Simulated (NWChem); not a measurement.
|  | SMILES | formula | geometry optimised at |
|---|---|---|---|
| A | [Cl][Zn][I] | ZnICl | PBE0/def2-SVP |
| B | [Al]([OH])([GeH3])[Cl] | AlGeH4OCl | PBE-D3(BJ)/def2-SVP |
| C | [NH2][GeH]([F])[F] | GeNH3F2 | PBE0/def2-SVP |
| D | C=C(B(N)F)F | C2H4BF2N | PBE-D3(BJ)/def2-SVP |

**Question.** Rank by dipole moment, lowest first, as NWChem gives it at LDA (Slater exchange, VWN5)/def2-SVP; def2 core potentials past Kr. Flexible species stand in one conformer each, which need not be the lowest.

**Answer.** A (0.59 D), B (0.85 D), C (2.97 D), D (3.58 D)
